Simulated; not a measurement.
Computed with PBE-D3(BJ)/def2-SVP. Isolated molecules, 0 K electronic values unless said otherwise.

Reference species: As7Ga7H20 nanodot (neutral, multiplicity 1), a polar, H-terminated cut of the zinc-blende lattice with a dipole of 10.7 D.

| Property | Result |
|---|---|
| LUMO | -2.15 eV |
| HOMO | -5.78 eV |
| vertical ionisation energy (Delta-SCF) | 7.62 eV |

After one change: the LUMO goes up by 1.00 eV; the HOMO goes up by 0.94 eV; the vertical ionisation energy (Delta-SCF) falls by 0.26 eV.

Question: Which change was made? The new species is one of these.
A. B7N7H20 nanodot
B. Ga7N7H20 nanodot
C. In7Sb7H20 nanodot
D. Al7As7H20 nanodot

Answer: A, B7N7H20 nanodot (the same polar zinc-blende cut, dipole 13.3 D)
